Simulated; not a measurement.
All-electron atom: the lanthanum ion La4+ in [Kr] 4d9 5s2 5p5 6p1 (not the ground configuration).

Method: scalar-relativistic Kohn-Sham, Wu-Cohen GGA, spin-polarised, spherical densities, point nucleus; open shells are filled with parallel spins first (spin-orbit coupling, left out, can overturn this in heavy ions); computed with a radial shooting solver on a logarithmic mesh with Libxc functionals.

Energy parts (hartree):
| part | energy |
|---|---|
| total | -8484.7206 |
| kinetic | 8975.7748 |
| electron-nucleus | -20432.4707 |
| Hartree | 3172.1466 |
| exchange-correlation | -200.1713 |

Orbitals (lengths in bohr, moments of r in powers of bohr; r(max) is where P^2 peaks):
| orbital | occ. | eigenvalue (hartree) | <r^2> | r(max) |
|---|---|---|---|---|
| 1s up | 1 | -1426.104 | 0.0008539 | 0.01608 |
| 1s down | 1 | -1426.101 | 0.0008539 | 0.01608 |
| 2s up | 1 | -228.8417 | 0.01362 | 0.09095 |
| 2s down | 1 | -228.8229 | 0.01362 | 0.09095 |
| 2p up | 3 | -205.3546 | 0.01084 | 0.07312 |
| 2p down | 3 | -205.3383 | 0.01084 | 0.07312 |
| 3s up | 1 | -50.58937 | 0.09292 | 0.2604 |
| 3s down | 1 | -50.57757 | 0.09290 | 0.2604 |
| 3p up | 3 | -43.09020 | 0.09292 | 0.2548 |
| 3p down | 3 | -43.07707 | 0.09289 | 0.2548 |
| 3d up | 5 | -32.31424 | 0.07962 | 0.2099 |
| 3d down | 5 | -32.29651 | 0.07959 | 0.2100 |
| 4s up | 1 | -11.79595 | 0.4769 | 0.6065 |
| 4s down | 1 | -11.74272 | 0.4770 | 0.6065 |
| 4p up | 3 | -9.33845 | 0.5365 | 0.6327 |
| 4p down | 3 | -9.28552 | 0.5366 | 0.6327 |
| 4d up | 5 | -5.77522 | 0.6572 | 0.6660 |
| 4d down | 4 | -5.72290 | 0.6574 | 0.6661 |
| 5s up | 1 | -3.06247 | 2.398 | 1.361 |
| 5s down | 1 | -3.01451 | 2.401 | 1.361 |
| 5p up | 3 | -2.37623 | 2.996 | 1.501 |
| 5p down | 2 | -2.32909 | 3.000 | 1.503 |
| 6p up | 1 | -0.97960 | 13.12 | 3.326 |

The highest occupied level is 6p up at -26.656 eV. Summed over all electrons, <r^2> = 44.63 bohr^2, which gives a Langevin (diamagnetic) susceptibility term of -35.3 x 10^-6 cm^3/mol. Spin moment in Bohr magnetons: 3. The density falls to 0.001 e/bohr^3 at r = 4.37 bohr.

Run time: the run behind this took 0.32 s on one thread (processor not recorded).
